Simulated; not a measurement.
Saddle height: PBE against PBE0 for 6 period-3 main-group species (kcal/mol; each level at its own relaxed geometries; where no basis is named, def2-TZVPD; DFT functionals carry a dispersion term only where D3 is named).

```json
[
 {"species": "[H3O4Si]−, singlet", "quantity": "Cs saddle (all atoms in one plane; mode on H atoms) above the C3 minimum", "PBE": "58.9"},
 {"species": "[H6NSi2]−, singlet", "quantity": "Cs saddle (; mode on H atoms) above the Cs minimum", "PBE": "0.5"},
 {"species": "[AlCl4]−, singlet", "quantity": "D4h saddle (square planar; mode on Cl atoms) above the Td minimum", "PBE": "38.7"},
 {"species": "[Al(OH)4]− (SMILES [OH][Al-]([OH])([OH])[OH]), singlet", "quantity": "C2v saddle (all atoms in one plane; mode on H/O atoms) above the S4 minimum", "PBE": "29.8"},
 {"species": "[SiF5]−, singlet", "quantity": "C4v saddle (square pyramidal; mode on F atoms) above the D3h minimum", "PBE": "2.9"},
 {"species": "[AlH2Cl2]−, singlet", "quantity": "C2v saddle (square planar, trans Cl/H, Cl/H; mode on H atoms) above the C2v minimum", "PBE": "38.6"}
]
```

Task: In which direction, and by how much, should these PBE values differ from PBE0?

Result: Over these rows PBE lies above PBE0 in 1 and below it in 5. Mean signed difference -2.35 kcal/mol (median -2.20), mean absolute 2.38 kcal/mol. Range: -6.9 ([H3O4Si]−, singlet) to +0.1 ([H6NSi2]−, singlet); nearest: [H6NSi2]−, singlet.

```csv
species,quantity,PBE,PBE0,PBE − PBE0
"[H3O4Si]−, singlet",Cs saddle (all atoms in one plane; mode on H atoms) above the C3 minimum,58.9,65.8,-6.9
"[H6NSi2]−, singlet",Cs saddle (; mode on H atoms) above the Cs minimum,0.5,0.4,+0.1
"[AlCl4]−, singlet",D4h saddle (square planar; mode on Cl atoms) above the Td minimum,38.7,41.0,-2.3
"[Al(OH)4]− (SMILES [OH][Al-]([OH])([OH])[OH]), singlet",C2v saddle (all atoms in one plane; mode on H/O atoms) above the S4 minimum,29.8,32.5,-2.7
"[SiF5]−, singlet",C4v saddle (square pyramidal; mode on F atoms) above the D3h minimum,2.9,3.1,-0.3
"[AlH2Cl2]−, singlet","C2v saddle (square planar, trans Cl/H, Cl/H; mode on H atoms) above the C2v minimum",38.6,40.7,-2.1
```

Energies are electronic, between relaxed structures, without zero-point terms. PBE0 is itself an approximate functional, so these are differences between two approximations. How the rows were picked: each rests on the lowest structure that PBE0 found for a species, and only if it has the bonds drawn (isomer and cluster sets apart). 7 such values of this class stand on points that pass the checks (modes over 15 cm⁻¹, clear bonding, no singlet with degenerate open orbitals and, where defined, T1 under 0.022 for singlets or 0.03 for open shells and <S²> within 0.1 of the pure value); species with a large T1 in CCSD(T) are not taken. For 7 of them PBE reaches like points (same bonds, angles within 12°, torsions within 30°, angle sums at three-coordinate atoms within 8°) that pass too. These 6, one a species, are a random draw from those not tabulated elsewhere. Differences are taken before rounding.
